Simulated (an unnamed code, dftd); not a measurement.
System: C5H6S, charge 0, singlet. C5H6S (SMILES c1c(C)ccs1).
B3LYP-D3(BJ)/def2-TZVP minimum from the unnamed code:
```
C
C 1 1.3669
H 2 1.0781 1 127.49
C 1 1.4285 2 111.36 3 -180.00
C 4 1.3632 1 113.24 2 0.00
H 5 1.0775 4 128.16 1 -180.00
H 4 1.0814 5 123.31 6 0.00
C 1 1.4989 2 124.76 3 0.00
H 8 1.0897 1 111.26 2 0.00
H 8 1.0927 9 107.94 1 -122.19
H 8 1.0927 9 107.94 10 -115.63
S 5 1.7183 6 120.36 4 180.00
```

Property: enthalpy of formation at 298 K (by atomisation, with harmonic B3LYP-D3(BJ) thermal terms and the atoms' measured values of the G2/97 table; no spin-orbit terms), in kJ/mol. Open shells are spin-unrestricted; no spin-orbit coupling. Cores are frozen in correlated methods. No relativity. AFQMC is phaseless with a CISD trial state; ± is one standard error, without the phaseless bias. Outlying blocks are dropped, and bars are widened where a walk drifts. Over all cases where full CI ran beside it in this data, AFQMC minus full CI had a median of +0.1 mEh and passed +0.4 mEh in a tenth of the cases. CBS(X,Y): correlation extrapolated as X^-3, Hartree-Fock from the larger set. A bracket is a step between two methods taken in the basis named. Where a partner has so few electrons that a lower coupled-cluster level is exact, that level stands in. The restricted determinant of C5H6S (Cc1ccsc1, singlet) is unstable towards broken spin symmetry in at least one set run.

Measured: 19.7 kcal/mol, 82.5 kJ/mol (CRC Handbook, as tabulated in the package chemicals); atomic spin-orbit terms, which the calculations lack, would raise the computed values.

Rank these levels by their absolute error against that value, smallest first: r2SCANh-D4/def2-TZVPD (unnamed code + dftd4); r2SCAN-D3(BJ)/def2-TZVPD (unnamed code + dftd3); CCSD/cc-pV(D+d)Z (unnamed code); PBE0/def2-TZVPD (unnamed code).

r2SCANh-D4/def2-TZVPD (78.2 kJ/mol, error -4.3), r2SCAN-D3(BJ)/def2-TZVPD (44.4 kJ/mol, error -38.1), PBE0/def2-TZVPD (27.3 kJ/mol, error -55.2), CCSD/cc-pV(D+d)Z (564.9 kJ/mol, error 482.4)
